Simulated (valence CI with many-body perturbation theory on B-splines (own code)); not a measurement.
Pa XLI: E2, M1 decay

Method: relativistic CI+MBPT: five valence electrons over a frozen Dirac-Fock core [Kr] 4d10, radial functions for each j: 7 s, 7 p, 7 d, 7 f, 4 g, 2 h, with the one-electron correlation potential Σ1, the two-electron term Σ2, the three-electron term Σ3, Breit, model QED; selected CI, second order for the rest, scaled by the run's own slope (own B-spline code, finite nucleus).

No measured spectrum was set against this ion. As an estimate, large intervals hold to a few tenths of a per cent, small ones and those within an open d or f shell to about a per cent. Among the levels kept, up to 950 cm⁻¹ of a level comes from second order outside the variational space, and about a tenth of that is noise between levels of different J, which matters for small intervals. Only levels of the ground parity were solved; by the run's estimate the other parity begins above the list, which can be wrong where configurations are misplaced.

Lines 51 to 100 of 120 in falling wavelength, among levels below 82.424 eV, chosen from the decays that carry over 1 % of a level's rate. Wavelengths and rates use the calculated energies. Electric multipoles are in the length gauge, E1 and E2 with the static RPA response of the core. Weak lines are less certain than strong ones. Lines between different terms over intervals too small for the method are left out, as are lines whose strength nearly cancels. Where a level lies close to another of its J and parity, the split of strength between their lines is uncertain.

Levels are named by their leading jj configuration (3d3/2^4 stands for four electrons in 3d with j = 3/2), which in mixed levels can hold well under half, so a name can repeat and another be missing. Letters in brackets count levels of one name in rising energy.

```tsv
λ vac (Å)	Upper	Lower	Type	A (s⁻¹)	Branch %
1333	(4f5/2^4 4f7/2) J=5/2 [b]	(4f5/2^4 4f7/2) J=3/2 [a]	M1	5.47e+03	43.5
1328	(4f5/2^3 4f7/2^2) J=15/2 [a]	(4f5/2^4 4f7/2) J=15/2	M1	1.39e+04	88.5
1324	(4f5/2^3 4f7/2^2) J=7/2 [a]	(4f5/2^4 4f7/2) J=7/2 [b]	M1	5.62e+03	20.4
1321	(4f5/2^3 4f7/2^2) J=7/2 [c]	(4f5/2^4 4f7/2) J=5/2 [b]	M1	1.65e+03	19.4
1302	(4f5/2^4 4f7/2) J=9/2 [b]	(4f5/2^4 4f7/2) J=7/2 [a]	M1	1.73e+03	83.0
1276	(4f5/2^3 4f7/2^2) J=5/2 [c]	(4f5/2^4 4f7/2) J=5/2 [b]	M1	8.32e+02	6.2
1234	(4f5/2^4 4f7/2) J=5/2 [b]	(4f5/2^4 4f7/2) J=5/2 [a]	M1	1.52e+02	1.2
1203	(4f5/2^3 4f7/2^2) J=11/2 [a]	(4f5/2^4 4f7/2) J=9/2 [a]	M1	1.24e+04	63.3
1196	(4f5/2^3 4f7/2^2) J=11/2 [b]	(4f5/2^4 4f7/2) J=9/2 [b]	M1	2.56e+03	31.7
1184	(4f5/2^3 4f7/2^2) J=7/2 [b]	(4f5/2^4 4f7/2) J=7/2 [b]	M1	1.00e+03	4.4
1181	(4f5/2^4 4f7/2) J=5/2 [a]	(4f5/2^5) J=5/2	M1	1.60e+04	99.9
1153	(4f5/2^4 4f7/2) J=3/2 [b]	(4f5/2^4 4f7/2) J=1/2	M1	5.89e+03	79.0
1103	(4f5/2^4 4f7/2) J=3/2 [a]	(4f5/2^5) J=5/2	M1	9.40e+03	99.9
1099	(4f5/2^3 4f7/2^2) J=3/2 [a]	(4f5/2^4 4f7/2) J=1/2	M1	1.21e+04	46.7
1091	(4f5/2^3 4f7/2^2) J=7/2 [c]	(4f5/2^4 4f7/2) J=9/2 [b]	M1	3.12e+03	36.7
1088	(4f5/2^3 4f7/2^2) J=17/2 [a]	(4f5/2^4 4f7/2) J=15/2	M1	1.38e+04	99.7
1078	(4f5/2^4 4f7/2) J=5/2 [b]	(4f5/2^4 4f7/2) J=7/2 [a]	M1	3.28e+03	26.0
1076	(4f5/2^3 4f7/2^2) J=5/2 [a]	(4f5/2^4 4f7/2) J=3/2 [a]	M1	7.54e+03	16.4
1071	(4f5/2^3 4f7/2^2) J=9/2 [b]	(4f5/2^4 4f7/2) J=7/2 [b]	M1	7.90e+03	45.2
1029	(4f5/2^3 4f7/2^2) J=15/2 [b]	(4f5/2^4 4f7/2) J=13/2	M1	8.73e+03	94.6
1029	(4f5/2^3 4f7/2^2) J=9/2 [c]	(4f5/2^4 4f7/2) J=7/2 [b]	M1	5.87e+03	54.9
1028	(4f5/2^4 4f7/2) J=3/2 [b]	(4f5/2^4 4f7/2) J=3/2 [a]	M1	3.83e+02	5.1
1026	(4f5/2^3 4f7/2^2) J=5/2 [b]	(4f5/2^4 4f7/2) J=7/2 [b]	M1	6.28e+03	24.6
1010	(4f5/2^3 4f7/2^2) J=5/2 [a]	(4f5/2^4 4f7/2) J=5/2 [a]	M1	2.56e+04	55.8
1008	(4f5/2^3 4f7/2^2) J=1/2 [a]	(4f5/2^4 4f7/2) J=1/2	M1	4.97e+03	16.2
1002	(4f5/2^3 4f7/2^2) J=9/2 [b]	(4f5/2^4 4f7/2) J=11/2 [a]	M1	5.40e+02	3.1
987.6	(4f5/2^4 4f7/2) J=1/2	(4f5/2^5) J=5/2	E2	1.06e+00	1.3
985.0	(4f5/2^3 4f7/2^2) J=3/2 [a]	(4f5/2^4 4f7/2) J=3/2 [a]	M1	1.10e+04	42.5
965.4	(4f5/2^3 4f7/2^2) J=9/2 [c]	(4f5/2^4 4f7/2) J=11/2 [a]	M1	2.07e+03	19.3
956.9	(4f5/2^3 4f7/2^2) J=11/2 [b]	(4f5/2^4 4f7/2) J=13/2	M1	1.08e+03	13.3
953.5	(4f5/2^3 4f7/2^2) J=7/2 [b]	(4f5/2^4 4f7/2) J=9/2 [a]	M1	1.36e+04	59.6
929.8	(4f5/2^3 4f7/2^2) J=3/2 [a]	(4f5/2^4 4f7/2) J=5/2 [a]	M1	2.38e+03	9.2
926.7	(4f5/2^3 4f7/2^2) J=13/2 [b]	(4f5/2^4 4f7/2) J=13/2	M1	2.80e+02	3.6
914.3	(4f5/2^3 4f7/2^2) J=9/2 [a]	(4f5/2^4 4f7/2) J=7/2 [a]	M1	3.32e+04	87.2
910.7	(4f5/2^3 4f7/2^2) J=1/2 [a]	(4f5/2^4 4f7/2) J=3/2 [a]	M1	2.57e+04	83.8
907.4	(4f5/2^3 4f7/2^2) J=11/2 [b]	(4f5/2^4 4f7/2) J=11/2 [a]	M1	2.25e+03	27.7
903.5	(4f5/2^3 4f7/2^2) J=5/2 [a]	(4f5/2^4 4f7/2) J=7/2 [a]	M1	1.27e+04	27.6
897.3	(4f5/2^3 4f7/2^2) J=13/2 [c]	(4f5/2^4 4f7/2) J=13/2	M1	1.73e+03	15.3
894.3	(4f5/2^3 4f7/2^2) J=7/2 [c]	(4f5/2^4 4f7/2) J=7/2 [b]	M1	2.58e+03	30.3
880.2	(4f5/2^3 4f7/2^2) J=13/2 [b]	(4f5/2^4 4f7/2) J=11/2 [a]	M1	4.23e+03	54.1
878.7	(4f5/2^3 4f7/2^2) J=9/2 [b]	(4f5/2^4 4f7/2) J=9/2 [a]	M1	5.10e+02	2.9
873.4	(4f5/2^3 4f7/2^2) J=5/2 [c]	(4f5/2^4 4f7/2) J=7/2 [b]	M1	2.47e+03	18.4
853.7	(4f5/2^3 4f7/2^2) J=13/2 [c]	(4f5/2^4 4f7/2) J=11/2 [a]	M1	1.47e+03	13.0
850.7	(4f5/2^3 4f7/2^2) J=9/2 [c]	(4f5/2^4 4f7/2) J=9/2 [a]	M1	1.12e+03	10.5
830.4	(4f5/2^3 4f7/2^2) J=7/2 [a]	(4f5/2^4 4f7/2) J=5/2 [a]	M1	1.68e+04	60.8
818.6	(4f5/2^3 4f7/2^2) J=17/2 [b]	(4f5/2^4 4f7/2) J=15/2	M1	7.84e+00	19.3
815.8	(4f5/2^3 4f7/2^2) J=13/2 [b]	(4f5/2^4 4f7/2) J=15/2	M1	2.16e+03	27.6
805.3	(4f5/2^3 4f7/2^2) J=11/2 [b]	(4f5/2^4 4f7/2) J=9/2 [a]	M1	7.50e+02	9.3
792.9	(4f5/2^3 4f7/2^2) J=13/2 [c]	(4f5/2^4 4f7/2) J=15/2	M1	7.35e+03	64.9
772.9	(4f5/2^3 4f7/2^2) J=7/2 [b]	(4f5/2^4 4f7/2) J=5/2 [a]	M1	3.64e+03	15.9
```

The run behind this needed 6 min of wall time on one thread of Intel Xeon at 2.3 GHz. The host was shared with other jobs, which can slow a run.
